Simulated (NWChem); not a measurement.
```csv
,SMILES,formula,geometry optimised at
A,CC(C)Cl,C3H7Cl,PBE0/def2-SVP
B,C(=C(Cl)Cl)F,C2HCl2F,PBE0/def2-SVP
C,O=BB=O,B2O2,PBE0/def2-SVP
D,FCCl,CH2ClF,PBE0/def2-SVP
```

Task: Rank by dipole moment, lowest first, as NWChem gives it at B3LYP/6-31+G*. Flexible species stand in one conformer each, which need not be the lowest.

Result: C (0.00 D), B (1.26 D), D (1.95 D), A (2.32 D)
